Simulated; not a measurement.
Calculated with an electronic-structure code (gas phase, PBE0-D4/def2-TZVP geometries, no zero-point term in ΔE). CBS: MP2 limit from def2 TZ/QZ plus the TZ coupled-cluster correction, frozen cores. Functionals use def2-TZVPP. B3LYP here is the variant with VWN-RPA as its local correlation; programs differ in this. def2 core potentials past Kr. For Sn outer-core shells are correlated without core-valence functions, which leaves a few kJ/mol of doubt a bond. One conformer a species, not always the lowest.

`FC[S][SnH2][Cl]` + `C=C(O)C#N` → `N#[C][SnH2][Cl]` + `C=C(O)SCF`  (formal exchange of groups at the Sn–S bond)

`FC[S][SnH2][Cl]`:

Z-matrix (Å, degrees):
```
C
S 1 1.803
F 1 1.374 2 112.5
H 1 1.091 2 110.8 3 -121.3
H 1 1.092 2 106.1 3 118.7
Sn 2 2.392 1 98.9 3 67.8
Cl 6 2.335 2 105.4 1 51.4
H 6 1.698 2 113.3 1 -63.3
H 6 1.699 2 108.1 1 167.0
```

`C=C(O)C#N`:

```xyz
8

C    -1.098   -0.060    0.641
C     0.047   -0.169   -0.026
O     0.597   -1.369   -0.334
C     0.773    0.987   -0.461
N     1.395    1.882   -0.833
H    -1.501    0.916    0.865
H    -1.632   -0.945    0.961
H     1.420   -1.243   -0.814
```

`N#[C][SnH2][Cl]`:

```xyz
6

N    -1.768   -1.759    0.887
C    -1.006   -0.969    0.536
Sn    0.380    0.499   -0.063
Cl    1.194   -0.232   -2.099
H     1.655    0.511    1.049
H    -0.455    1.949   -0.311
```

`C=C(O)SCF`:

Z-matrix (Å, degrees):
```
C
S 1 1.787
F 1 1.388 2 112.2
H 1 1.091 2 107.0 3 118.5
H 1 1.091 2 110.8 3 -120.5
C 2 1.765 1 100.0 3 76.5
O 6 1.351 2 117.1 1 -47.7
C 6 1.329 2 120.9 1 134.9
H 7 0.964 6 110.0 2 -9.8
H 8 1.083 6 120.1 2 172.1
H 8 1.079 6 120.4 2 -8.0
```

Question: Is it downhill or uphill in electronic energy at CCSD(T)/CBS, and by how much? (Estimate.)

Answer: Computed: Uphill: ΔE = +0.57 eV.

Question: What do these levels give: B3LYP-D4, B2PLYP, r2SCAN, HF/def2-QZVPP, MP2/def2-QZVPP, SCS-MP2/def2-QZVPP? (Estimate.)

Answer: the program gave: B3LYP-D4 0.66, B2PLYP 0.59, r2SCAN 0.65, HF/def2-QZVPP 0.60, MP2/def2-QZVPP 0.56, SCS-MP2/def2-QZVPP 0.54 eV.

Largest T1 diagnostic among the species: 0.014.

In def2-TZVPP, CCSD(T) changes the Hartree–Fock value by −0.09 eV (the triples alone add −0.01 eV) and MP2 changes it by −0.07 eV.

Wall times of runs on species here (6 to 11 atoms): PBE0-D4/def2-TZVPP single point (4 runs), 2.1 to 7 s each on 2 to 4 threads; B3LYP-D4/def2-TZVPP single point (4 runs), 3.2 to 11 s each on 2 to 4 threads; MP2/def2-QZVPP single point (4 runs), 11 to 37 s each on 2 to 4 threads; PBE0-D4/def2-TZVP relaxation (4 runs), 16 to 91 s each on 2 to 4 threads; PBE0-D4/def2-TZVP vibrational analysis (2 runs), 69 s to 1.8 min each on 2 threads; CCSD(T)/def2-TZVPP single point (4 runs), 42 s to 8 min each on 2 to 4 threads. They ran on various Arm Neoverse and Intel Xeon processors (where recorded). Some hosts were shared with other jobs. The program was a development build.
